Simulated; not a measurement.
Isolated molecules relaxed with PBE0-D4/def2-TZVP; ΔE leaves out vibrations. CCSD(T)/CBS adds triple-zeta CCSD(T) − MP2 to the extrapolated MP2 energy (def2 sets, frozen cores). This one scheme is used for every species. For Ge outer-core shells are correlated without core-valence functions, which leaves a few kJ/mol of doubt a bond. Scalar relativity is left out up to krypton. Each species was taken in one conformer, which may not be the lowest.

Consider the ligand exchange at a Ge–C bond: `F[CH]([GeH3])CCl` + `NC(=O)S` → `O=C(S)[NH][GeH3]` + `FCCCl`.

`F[CH]([GeH3])CCl`:

Cartesian coordinates in Å:
```
F 1.312 0.227 1.297
C 0.611 -0.250 0.200
Ge 0.042 1.311 -0.897
C -0.560 -1.067 0.655
Cl -0.062 -2.569 1.485
H 1.299 -0.869 -0.385
H -0.982 2.135 -0.102
H -0.599 0.799 -2.197
H 1.281 2.155 -1.214
H -1.167 -1.364 -0.201
H -1.177 -0.508 1.358
```

`NC(=O)S`:

Z-matrix (Å, degrees):
```
N
C 1 1.357
H 1 1.003 2 121.6
H 1 1.007 2 115.9 3 155.6
O 2 1.202 1 124.3 3 -164.2
S 2 1.794 1 116.6 3 17.0
H 6 1.343 2 98.6 1 5.4
```

`O=C(S)[NH][GeH3]`:

Cartesian coordinates in Å:
```
O 0.607 -1.240 -0.971
C 0.858 -0.107 -0.635
S 2.301 0.789 -1.218
N 0.083 0.603 0.213
Ge -1.451 -0.214 0.895
H 2.726 -0.236 -1.968
H 0.357 1.543 0.447
H -2.387 -0.564 -0.263
H -2.053 0.873 1.796
H -1.042 -1.447 1.703
```

`FCCCl`:

Cartesian coordinates in Å:
```
F 0.813 1.613 -0.210
C 0.429 0.332 -0.553
C -0.398 -0.237 0.574
Cl -0.903 -1.885 0.148
H 1.327 -0.268 -0.718
H -0.151 0.378 -1.478
H -1.296 0.357 0.740
H 0.179 -0.290 1.496
```

```tsv
species	MP2/CBS(def2) energy (Eh)
`F[CH]([GeH3])CCl`	-2715.28969
`NC(=O)S`	-567.45563
`O=C(S)[NH][GeH3]`	-2644.76032
`FCCCl`	-638.00752
```

Question: Work out ΔE.

Answer: ΔE = (-2644.76032) + (-638.00752) − (-2715.28969) − (-567.45563) = -0.02252 Eh = -59.1 kJ/mol. CCSD(T)/CBS gives -56.9 kJ/mol.

Largest T1 diagnostic among the species: 0.015.

From PBE to PBE0 (25 % exact exchange), in def2-TZVPP and without D4, ΔE moves by −5.9 kJ/mol. In def2-TZVPP, CCSD(T) changes the Hartree–Fock value by +12.7 kJ/mol (the triples alone add +0.9 kJ/mol) and MP2 changes it by +10.4 kJ/mol.

Wall-clock times of runs on species here (7 to 11 atoms): PBE0-D4/def2-TZVPP single point (4 runs), 2.1 to 6.5 s each on 2 to 4 threads; PBE0-D4/def2-TZVP relaxation (4 runs), 15 to 35 s each on 2 to 4 threads, plus one NVIDIA H100 GPU for one of the runs; CCSD(T)/def2-TZVPP single point (4 runs), 2.2 s to 4.7 min each on 2 to 4 threads, plus one NVIDIA H100 GPU for 2 of the runs; PBE0-D4/def2-TZVP vibrational analysis (2 runs), 62 s to 3.6 min each on 2 to 4 threads. They ran on various AMD EPYC and Arm Neoverse processors (where recorded). Some hosts and some GPUs were shared, and the program was a development build.
